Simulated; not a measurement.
The uranium ion U37+, 55 electrons, occupied as [Kr] 4d10 4f9. Calculated with a radial shooting solver on a logarithmic mesh with Libxc functionals: Dirac Kohn-Sham, PBE, spin-unpolarised, spherical densities, point nucleus; open shells are shared between the two j in proportion to 2j + 1.

Spin-orbit splittings of the eigenvalues, e(l+1/2) - e(l-1/2), with zeta = 2 splitting/(2l+1) and mean radii in bohr:

shell,occ.,splitting (eV),zeta (eV),<r> j=l-1/2,<r> j=l+1/2
2p,6,3833,2555,0.04574,0.05597
3p,6,889.1,592.7,0.1378,0.1560
3d,10,180.7,72.27,0.1344,0.1398
4p,6,250.2,166.8,0.3086,0.3406
4d,10,48.15,19.26,0.3326,0.3416
4f,9,13.65,3.901,0.3187,0.3227

The run behind this took 0.12 s on one thread (processor not recorded).
